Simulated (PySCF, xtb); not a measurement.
B(H)2(OH)(HNMe2) (C2H10BNO), SMILES OB.CNC (of its parts, which are bonded in the computed structure), neutral, multiplicity 1.

GFN2-xTB (xtb 6.7.1) at its own geometry gives an orbital gap of 9.16 eV and a dipole moment of 5.34 D.

Coordinates come from a PBE0-D3(BJ)/def2-SVP optimisation. The structure was generated by enumeration; whether it is a known compound was not checked.

Problem. What does PBE/def2-TZVP in PySCF give? (Estimate from the structure and the level; the computed values follow.)

Solution. gap 5.36 eV (levels -5.51 and -0.15 eV), dipole 4.53 D.
